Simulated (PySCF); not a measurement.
Identify the unknown among the candidates.

- Triplet: lowest triplet excitation (Tamm–Dancoff): 4.28 eV [TDA wB97X-D/def2-SVPD]
- 1H NMR: chemical shifts (computed TMS as zero) by class: 8.70 (1 H), 7.01 (1 H), 2.88 (3 H) ppm [GIAO PBE0/pcSseg-1]
- Rotational structure: rotational constants A, B, C: 4.062, 1.267, 1.049 GHz [GFN2-xTB]
- UV, strongest line: among the 8 lowest singlet transitions: S4 at 6.47 eV (191 nm, f = 0.105) [TDDFT wB97X-D/def2-SVPD]
- UV, first state: lowest singlet excitation: 5.47 eV (227 nm, f = 0.041) [TDDFT wB97X-D/def2-SVPD]
- 13C NMR: chemical shifts (computed TMS as zero) by class: 182.7 (1 C), 166.1 (1 C), 111.1 (1 C), 51.8 (1 C) ppm [GIAO PBE0/pcSseg-1]

The electronic properties come from PySCF, for the isolated species, density fitting. Levels stand in brackets. Isolated species at its GFN2-xTB geometry (one conformer only). NMR classes are plain means over equivalent atoms (diastereotopic ones count apart unless rotation or inversion swaps them), as if these changed places fast.

Question: Which candidate is it?
A. `C[S@](=O)c1cocn1`
B. `C[S@@](=O)c1ccon1`
C. `O=Cc1ccc(S)cc1`
D. `COC(=O)c1ccsc1`

Answer: B. It is `C[S@@](=O)c1ccon1`. Numbering: `[CH3:1][S@@:2](=[O:3])[c:4]1[cH:5][cH:6][o:7][n:8]1`. 4 carbons fall into 4 classes; from least to most shielded: substituted aromatic carbon [C4] (182.7 ppm), aromatic CH next to a ring oxygen [C6] (166.1 ppm), aromatic CH carbon [C5] (111.1 ppm), S-methyl carbon [C1] (51.8 ppm). Hydrogen classes from least to most shielded: 1 H on an aromatic CH next to a ring oxygen, C6 (8.70 ppm), 1 H on an aromatic CH carbon, C5 (7.01 ppm), 3 H on an S-methyl carbon, C1 (2.88 ppm). The optimised geometry has point group C1 and is an asymmetric top.

The others, at the same levels:
- `C[S@](=O)c1cocn1` fails: its computed 13C shifts are 162.6 (1 C), 155.5 (1 C), 145.6 (1 C), 49.9 (1 C) ppm and 1H shifts are 8.07 (1 H), 7.78 (1 H), 2.77 (3 H) ppm.
- `COC(=O)c1ccsc1` fails: it has 6 hydrogens where the 1H data count 5; its computed 13C shifts are 169.2 (1 C), 144.2 (1 C), 138.4 (1 C), 133.4 (1 C), 133.3 (1 C), 53.8 (1 C) ppm, 1H shifts are 8.22 (1 H), 7.70 (1 H), 7.11 (1 H), 4.10 (3 H) ppm and smallest rotational constant is 0.673 GHz (against 1.049 GHz).
- `O=Cc1ccc(S)cc1` fails: it has 6 hydrogens where the 1H data count 5; its computed 13C shifts are 193.9 (1 C), 152.0 (1 C), 137.4 (2 C), 137.0 (1 C), 131.1 (2 C) ppm, 1H shifts are 10.02 (1 H), 8.02 (2 H), 7.47 (2 H), 3.92 (1 H) ppm and rotational constant A is 5.035 GHz (against 4.062 GHz).

Each candidate is one conformer, not necessarily the lowest. Dipoles, sizes and rotational constants follow the conformer. The torsions of the flexible species, by atom-mapped SMILES:
- `[CH3:1][S@@:2](=[O:3])[c:4]1[cH:5][cH:6][o:7][n:8]1`: C1–S2–C4–C5 -126°
- `[CH3:1][S@:2](=[O:3])[c:4]1[cH:5][o:6][cH:7][n:8]1`: C1–S2–C4–C5 121°
- `[CH3:1][O:2][C:3](=[O:4])[c:5]1[cH:6][cH:7][s:8][cH:9]1`: C1–O2–C3–O4 0°, O2–C3–C5–C6 0°
- `[O:1]=[CH:2][c:3]1[cH:4][cH:5][c:6]([SH:7])[cH:8][cH:9]1`: O1–C2–C3–C4 180°, H–S7–C6–C5 180°

Wall-clock times: PBE0/pcSseg-1 NMR shielding (4 runs, 13 to 15 atoms), 16 s to 3.1 min each; TDDFT wB97X-D/def2-SVPD (13 atoms), 55 s; TDDFT PBE0/def2-SVPD (15 atoms), 3.4 min. They ran on one thread of various AMD EPYC, Arm Neoverse and Intel Xeon processors (where recorded). The times give a sense of scale, and aren't a controlled comparison. Some hosts were shared with other jobs.
